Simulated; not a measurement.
Problem. These are the eigenvalues of the occupied orbitals of an atom or ion with whole-number occupations (eV). All-electron calculation, non-relativistic Kohn-Sham, PBE, spin-polarised, spherical densities, point nucleus. Program: a radial shooting solver on a logarithmic mesh with Libxc functionals.

1s: -85816.15
2s: -15126.84
2p: -14614.34
3s: -4144.269
3p: -3898.224
3d: -3439.533
4s: -1424.954
4p: -1314.522
4d: -1110.002
4f: -830.1871

Which element is it, and in what charge state? The configuration may be excited. Open shells, if any, are filled with parallel spins first.

Solution. Z = 85, astatine, charge +25: At25+ in [Kr] 4d10 4f14. The list shows which subshells hold electrons but not how many an open one holds; the 1s level, -3153.7 hartree, gives Z - s = 79.4 by -(Z - s)^2/2, which with screening narrows Z to a few neighbours, and the depths of the outer levels then fix element, charge and occupations together.

The run behind this took 0.23 s of wall time on one thread (processor not recorded).
